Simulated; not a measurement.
The numbers below are computed, except where a source is named.
Fractional charge and spin in the 6p shell of radium: the spin-up occupation runs from 2 to 3 and the spin-down occupation from 2 to 3; the fullest corner is Ra, [Hg] 7s2 6p(up 3, down 3). Code: a radial shooting solver on a logarithmic mesh with Libxc functionals. Model: scalar-relativistic Kohn-Sham, LDA (Slater exchange, Perdew-Wang correlation), spin-polarised, spherical densities, point nucleus. Energy (eV) minus the two flat planes that join the four corners (they meet along the diagonal where the two added fractions sum to one electron); zero is where a piecewise linear energy would lie.

down \ up,2,2.5,3
2,0.000,-1.172,0.000
2.5,-1.172,0.151,-1.055
3,0.000,-1.055,0.000

Corners above the fullest one (they belong to Ra+ and the next ion): (up 3, down 2) 20.814 eV, (up 2, down 3) 20.814 eV, (up 2, down 2) 51.160 eV. With half an added electron in each spin the energy lies 0.151 eV from the planes, and with half an added electron in spin up alone -1.172 eV. The planes are only a guide here: the flat-plane condition holds for ground states with one frontier orbital, while this shell lies below other occupied shells, so the corners above the fullest one are inner-hole states and not the ground states of those ions.

Time and hardware: 6 timed runs behind this took 0.44 to 0.47 s of wall time each (median 0.45 s), on one thread of Arm Neoverse N1. The hosts were shared with other jobs.
